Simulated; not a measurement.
Reaction (formal exchange of groups at a B–N bond): `CN(C)B[SiH3]` + `BOC(C)F` → `BOC(F)B[SiH3]` + `CN(C)C`

Isolated molecules relaxed with PBE0-D4/def2-TZVP; ΔE leaves out vibrations. CCSD(T)/CBS adds triple-zeta CCSD(T) − MP2 to the extrapolated MP2 energy (def2 sets, frozen cores). Functionals use def2-TZVPP. Each species was taken in one conformer, which may not be the lowest.

| level | ΔE (kJ/mol) | difference from CCSD(T)/CBS |
| --- | --- | --- |
| PBE-D4 | 224.2 | -1.2 |
| ωB97X-V | 218.7 | -6.7 |
| ωB97M-V | 224.0 | -1.4 |
| B2PLYP | 225.3 | -0.1 |
| HF/def2-TZVPP | 211.8 | -13.6 |
| MP2/def2-TZVPP | 230.0 | 4.6 |
| SCS-MP2/def2-TZVPP | 224.6 | -0.8 |
| CCSD/def2-TZVPP | 222.6 | -2.8 |
| HF/def2-QZVPP | 212.0 | -13.4 |
| SCS-MP2/def2-QZVPP | 224.8 | -0.6 |
| CCSD(T)/CBS | 225.4 | 0 |

Largest T1 diagnostic among the species: 0.014.

In def2-TZVPP, CCSD(T) changes the Hartree–Fock value by +13.5 kJ/mol (the triples alone add +2.7 kJ/mol) and MP2 changes it by +18.2 kJ/mol.

CCSD(T)/CBS has its own doubt, a few kJ/mol and more with outer-core shells, so smaller differences from it don't rank the levels.

Wall-clock times of runs on species here (11 to 15 atoms): PBE-D4/def2-TZVPP single point (4 runs), 1.6 to 3.3 s each; CCSD(T)/def2-TZVPP single point (4 runs), 92 s to 19 min each. They ran on 4 threads of various Arm Neoverse and Intel Xeon processors. The hosts were shared, and the program was a development build.
